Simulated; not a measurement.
Reactions of C2H6O2Si (`O=C(O)C[SiH3]`).

Isolated molecules relaxed with PBE0-D4/def2-TZVP; ΔE leaves out vibrations. CCSD(T)/CBS adds triple-zeta CCSD(T) − MP2 to the extrapolated MP2 energy (def2 sets, frozen cores). This one scheme is used for every species. For As outer-core shells are correlated without core-valence functions, which leaves a few kJ/mol of doubt a bond. Scalar relativity is left out up to krypton. Each species was taken in one conformer, which may not be the lowest.

(1) Order these by ΔE at CCSD(T)/CBS, lowest first. (Best estimate.)
A. `O=C(O)C[SiH3]` + H₂ → `O=CO` + `C[SiH3]`
B. `O=C(O)C[SiH3]` + H₂ → `CC(=O)O` + SiH₄
C. `O=C(O)C[SiH3]` + `CC=N` → `C/C=N/C(=O)O` + `C[SiH3]`
D. `O=C(O)C[SiH3]` + `OC(O)[SiH3]` → `OC([SiH3])O[SiH3]` + `CC(=O)O`
E. `O=C(O)C[SiH3]` + `OB(O[SiH3])O[SiH3]` → `[SiH3]OB(O[SiH3])O[SiH3]` + `CC(=O)O`
F. `O=C(O)C[SiH3]` + CH₃OH → `COCC(=O)O` + SiH₄
G. `O=C(O)C[SiH3]` + `B[AsH2]` → `B[AsH]C[SiH3]` + `O=CO`
H. `O=C(O)C[SiH3]` + `FCS` → `FCS[SiH3]` + `CC(=O)O`

Largest T1 diagnostic: 0.016, for `O=CO`.

Results:

(1) E (-110.1 kJ/mol), D (-90.9 kJ/mol), H (-59.9 kJ/mol), A (-37.3 kJ/mol), B (-27.4 kJ/mol), C (-8.3 kJ/mol), G (+7.8 kJ/mol), F (+79.1 kJ/mol).

Wall times of runs on species here: PBE0-D4/def2-TZVP vibrational analysis (13 runs), 0.15 s to 2.7 min each. They ran on 2 to 4 threads of various AMD EPYC and Arm Neoverse processors (where recorded), plus one NVIDIA H100 GPU for one of the runs. Some shared hosts and GPUs; development build.
